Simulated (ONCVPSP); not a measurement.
Cutoff test, antimony (Sb), ONCV

* Element: Sb
* Generator: ONCVPSP 4.0.1
* Type: optimised norm-conserving Vanderbilt (ONCV)
* Functional: PBE
* Relativity: fully relativistic
* Frozen core: [Kr]
* Valence charge: 15
* Reference configuration: 4d10 5s2 5p2.5 (charge +0.5)
* Partial waves: 5s: rc 2.05 bohr, ncon 3, nbas 6, qcut 2.5 1/bohr, 2 projectors, debl 1.5 Ha; 5p: rc 2.25 bohr, ncon 5, nbas 10, qcut 3.6 1/bohr, 2 projectors, debl 2.3 Ha; 4d: rc 1.40 bohr, ncon 4, nbas 9, qcut 13 1/bohr, 2 projectors, debl 2.3 Ha
* Local potential: polynomial inside 1.40 bohr (lpopt 5, dvloc0 0 Ha)
* Core correction: Teter function fitted to the true core (icmod 2), fcfact 0.75

Open shells are filled in proportion to 2j + 1.

Problem. For each optimised wave give the share of its norm inside rc, the residual kinetic energy above qcut (Ha) and the cutoffs (Ha) for errors of 10, 1, 0.1 and 0.01 mHa per electron.

Solution.

```tsv
wave	norm inside rc	residual KE	10 mHa	1 mHa	0.1 mHa	0.01 mHa
5s	0.469	2.0e-02	4.3	19.6	34.2	77.3
s projector 2	0.093	4.1e-02	4.4	12.3	23.7	49.4
5p j=3/2	0.324	6.2e-04	1.9	6.0	18.5	57.1
p projector 2 j=3/2	0.127	9.7e-03	6.5	13.5	58.4	83.2
5p j=1/2	0.367	9.3e-04	1.9	6.5	33.2	62.2
p projector 2 j=1/2	0.129	1.1e-02	6.6	13.3	37.0	74.1
4d j=5/2	0.829	5.7e-09	38.3	48.9	57.9	65.7
d projector 2 j=5/2	0.040	8.4e-10	29.2	41.0	51.5	60.6
4d j=3/2	0.838	6.0e-09	39.0	49.5	58.5	66.2
d projector 2 j=3/2	0.040	9.6e-10	29.7	41.6	52.0	60.8
```

The occupied waves need 49 Ha and 58 Ha for 1 and 0.1 mHa. Note: ghosts flagged at negative energy: s at -14.3 eV; GHOST(+) flagged for p3/2 at 76.1 eV, p1/2 at 88.3 eV. A true bound ghost makes a file unfit for plane-wave use. 1 of 4 tests not solved or not reliable.

Timing: the ONCVPSP run behind this took 9.3 s of wall time on one thread (processor not recorded).
